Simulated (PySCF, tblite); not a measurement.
**A complex of GaF3 and LiCl**

A gas-phase complex of GaF3 and LiCl; neutral, singlet. The structure comes from a short search (6 tight-binding starts) and was relaxed by PBE0-D3(BJ)/def2-SVPD; another way of binding may lie lower. Frequencies by PBE0-D3(BJ)/def2-SVPD show no clear imaginary mode.

Parts: 1 = GaF3 ([F][Ga]([F])[F]), atoms 1–4; 2 = LiCl ([Li][Cl]), atoms 5–6.

```xyz
6

F    -1.137    0.746   -0.945
Ga    0.391    0.251   -0.240
F     1.131   -1.250   -0.764
F     0.234    0.239    1.619
Li    1.336    1.523    2.047
Cl    1.876    1.956   -0.137
```
(Å; atoms numbered from 1)

Contacts between parts, classed by geometry: F4···Li5 1.745 Å (ion contact); Ga2···Cl6 2.263 Å (bond).

The parts are joined by the bond Ga2–Cl6, so these are energies of forming such bonds; deforming the relaxed parts to their shape in the adduct costs 22.9 kcal/mol, which the interaction energies leave out.

Interaction energies are complex less parts, with the parts frozen as they stand in it; counterpoise-corrected, in kcal/mol (PySCF).

Task: Give the interaction energy at each level run.

Result: 
```tsv
level	interaction	superposition error removed
wB97M-D3(BJ)/def2-TZVPD	-77.76	-0.62
PBE0-D3(BJ)/def2-TZVPD	-80.10	-0.66
```

Task: What holds them together? Decompose the wB97M-D3(BJ)/def2-TZVPD energy: frozen parts, their antisymmetrised product, then relaxation.

Result: electrostatic -116.1, Pauli repulsion +102.1, orbital relaxation -62.8, dispersion correction -1.6 kcal/mol, which sum to the value before the counterpoise correction; the Pauli term holds the exchange-correlation of the frozen density too. Of the attraction, 64 % is electrostatic, 35 % is orbital relaxation, 1 % is dispersion correction.

The parts were also relaxed and run alone, at the levels used for the complex: shieldings by PBE0/pcSseg-2; core levels by delta-SCF with SCAN, pcX-2 on the ionised atom and pcseg-1 elsewhere, spin-free X2C (2p3/2 is the spin-free 2p value less a third of a first-order spin-orbit splitting).

Task: How do these values change when the complex forms?

Result: 
| property | alone | in the complex | change |
| --- | --- | --- | --- |
| shielding of F4 (ppm) | 375.7 | 351.2 | -24.5 |
| shielding of Li5 (ppm) | 87.9 | 90.6 | +2.8 |
| shielding of Ga2 (ppm) | 1672.0 | 1647.6 | -24.4 |
| shielding of Cl6 (ppm) | 1016.0 | 991.7 | -24.4 |
| F4 1s core level (eV) | 692.67 | 692.24 | -0.43 |
| Li5 1s core level (eV) | 65.16 | 65.62 | +0.46 |
| Cl6 2p3/2 core level (eV) | 203.42 | 206.32 | +2.90 |

Task: What are the binding energy from relaxed parts (wB97M-D3(BJ)/def2-TZVPD), and ΔH and ΔG of association at 298.15 K and 1 atm?

Result: -54.84 kcal/mol, -53.60 with zero-point energy; ΔH -53.9 and ΔG -44.2 kcal/mol, from harmonic vibrations by PBE0-D3(BJ)/def2-SVPD with low modes damped.

Shieldings and excitations lack spin-orbit coupling, which matters at and next to atoms heavier than Zn.

Timing: 6 timed runs behind this (inputs of 6 atoms) took 2.9 s to 6.9 min of wall time each (median 36 s), on one thread of Arm Neoverse V1. For example: PBE0/pcSseg-2 NMR shielding in PySCF, 37 s. The hosts were shared with other jobs.
